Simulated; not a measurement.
Reactions of `CC(F)(F)OCF`.

Gas-phase electronic energies from the program, PBE0-D4/def2-TZVP geometries. CCSD(T)/CBS adds triple-zeta CCSD(T) − MP2 to the extrapolated MP2 energy (def2 sets, frozen cores). This one scheme is used for every species. Functionals use def2-TZVPP. B3LYP here is the variant with VWN-RPA as its local correlation; programs differ in this. No spin–orbit coupling; open shells (•) take unrestricted orbitals. Each species was taken in one conformer, which may not be the lowest.

```csv
reaction,CCSD(T)/CBS(def2) (kJ/mol)
`CC(F)(F)OCF` → `C[C](F)F`• + `[O]CF`•,429
`CC(F)(F)OCF` → `COC(F)C(F)F`,72
`CC(F)(F)OCF` + H₂ → `CC(F)OCF` + H–F,-54
`CC(F)(F)OCF` → `[CH]F` + `CC(O)(F)F`,?
`CC(F)(F)OCF` + `OC(O)F` → `OC(F)OCF` + `CC(O)(F)F`,?
`CC(F)(F)OCF` → `OC(CF)C(F)F`,45
`CC(F)(F)OCF` → `FCOCC(F)F`,?
`CC(F)(F)OCF` → `COC(F)(F)CF`,43
`CC(F)(F)OCF` → `CC(F)OC(F)F`,4
`CC(F)(F)OCF` → `CCOC(F)(F)F`,-14
```

Task: Fill in the missing values. (Best estimate.)

Result: Computed: `CC(F)(F)OCF` → `[CH]F` + `CC(O)(F)F`: +345.6 kJ/mol; `CC(F)(F)OCF` + `OC(O)F` → `OC(F)OCF` + `CC(O)(F)F`: -9.5 kJ/mol; `CC(F)(F)OCF` → `FCOCC(F)F`: +65.4 kJ/mol.

Largest T1 diagnostic: 0.021, for `[O]CF`•.

Wall times of runs on species here: PBE0-D4/def2-TZVP vibrational analysis (15 runs), 0.15 s to 4.7 min each. They ran on 2 to 8 threads of various AMD EPYC, Arm Neoverse and Intel Xeon processors (where recorded), plus one NVIDIA H100 GPU for one of the runs. Some shared hosts and GPUs; development build.
